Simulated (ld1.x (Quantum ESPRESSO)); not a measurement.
**Cutoff test, curium, TM**

| Property | Result |
| --- | --- |
| Element | curium |
| Generator | ld1.x (Quantum ESPRESSO) 7.5 |
| Type | norm-conserving Troullier–Martins (Kleinman–Bylander form) |
| Functional | PBEsol |
| Relativity | scalar-relativistic |
| Frozen core | [Xe] 4f14 5d10 |
| Valence charge | 18 |
| Reference configuration | 5f7 6s2 6p6 6d0 7s0 7p0 (charge +3) |
| Partial waves | 6p (bound): rc 2.15 bohr; 6d (bound, empty): rc 3.55 bohr; 5f (bound): rc 0.90 bohr; 6s (bound): rc 1.65 bohr |
| Local potential | the s channel |
| Core correction | Bessel-smoothed model core inside 0.70 bohr |

The pseudo-atom Hamiltonian at the reference potential is diagonalised in spherical Bessel functions j_l(qr) that vanish at 20 bohr, with q² up to the cutoff. All-electron valence levels (Ry): 6p -3.6539, 7p -1.2087, 6d -1.6960, 5f -2.2588, 6s -5.8940, 7s -1.6992.

How do the lowest levels (Ry) of each channel move with the cutoff, and are there ghosts?

| cutoff (Ry) | p #1 | p #2 | p #3 | d #1 | d #2 | f #1 | f #2 | s #1 | s #2 | s #3 | Σ f·Δε (mRy) |
| --- | --- | --- | --- | --- | --- | --- | --- | --- | --- | --- | --- |
| 8 | -3.6043 | -1.1991 | -0.6067 | -1.6719 | -0.7200 | -0.7511 | -0.4339 | -5.3342 | -1.6127 | -0.7583 | 11969.0 |
| 25 | -3.6523 | -1.2185 | -0.6150 | -1.6960 | -0.7302 | -0.9208 | -0.5002 | -5.8574 | -1.7260 | -0.7955 | 9446.9 |
| 50 | -3.6540 | -1.2192 | -0.6154 | -1.6961 | -0.7302 | -1.1879 | -0.5662 | -5.8897 | -1.7322 | -0.7978 | 7502.6 |
| 100 | -3.6540 | -1.2192 | -0.6154 | -1.6961 | -0.7303 | -2.0265 | -0.6437 | -5.8940 | -1.7337 | -0.7984 | 1623.0 |
| 180 | -3.6540 | -1.2192 | -0.6154 | -1.6961 | -0.7303 | -2.2421 | -0.6537 | -5.8942 | -1.7338 | -0.7984 | 113.8 |
| 400 | -3.6540 | -1.2192 | -0.6154 | -1.6961 | -0.7303 | -2.2583 | -0.6543 | -5.8942 | -1.7338 | -0.7984 | 0.0 |

Result: no extra level below or beside the all-electron valence levels (p, d, f, s tested); 10 mRy is reached at 260 Ry and 1 mRy at 300 Ry.

Its largest configuration-test error is +767 meV.

The run behind this took 4.8 s of wall time on one thread (processor not recorded).
